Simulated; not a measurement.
Reactions of C₃H₇BSi (`B[SiH](C)C#C`).

Gas-phase electronic energies from the program, PBE0-D4/def2-TZVP geometries. CBS: MP2 limit from def2 TZ/QZ plus the TZ coupled-cluster correction, frozen cores. This one scheme is used for every species. Functionals use def2-TZVPP. One conformer a species, not always the lowest.

```tsv
reaction	B2PLYP (kJ/mol)	MP2/CBS(def2) (kJ/mol)	ωB97X-V (kJ/mol)	r2SCAN-D4 (kJ/mol)	CCSD(T)/CBS(def2) (kJ/mol)
`B[SiH](C)C#C` + `OCS` → `C#CC(O)S` + `B[SiH2]C`	58	62	56	54	61
`B[SiH](C)C#C` → `BC#C` + `C[SiH]`	183	211	204	206	196
`B[SiH](C)C#C` + `C[SiH2]SS` → `C#CSS[SiH2]C` + `B[SiH2]C`	69	72	72	64	76
`B[SiH](C)C#C` + HCl → `B[SiH](C)Cl` + acetylene	-61	-64	-63	-62	-61
`B[SiH](C)C#C` + `C=N` → `B[SiH](C)N=C` + acetylene	2	1	1	3	2
`B[SiH](C)C#C` + HCl → `C#C[SiH](C)Cl` + BH₃	-126	-135	-122	-121	-122
`B[SiH](C)C#C` + H₂S → `B[SiH](C)S` + acetylene	-18	-23	-22	-21	-22
`B[SiH](C)C#C` + CH₃OH → `C#C[SiH](C)OC` + BH₃	-127	-132	-123	-120	-123
`B[SiH](C)C#C` → `C#CB[SiH2]C`	-30	-22	-26	-36	-24
`B[SiH](C)C#C` + SiH₄ → `B[SiH](C)[SiH3]` + acetylene	38	40	33	27	33
```

Largest T1 diagnostic: 0.014, for `BC#C`.

Wall-clock times of runs on species here: PBE0-D4/def2-TZVP vibrational analysis (17 runs), 1.5 s to 5.8 min each. They ran on 2 to 4 threads of various Arm Neoverse and Intel Xeon processors (where recorded), plus one NVIDIA H100 GPU for one of the runs. Some shared hosts and GPUs; development build.
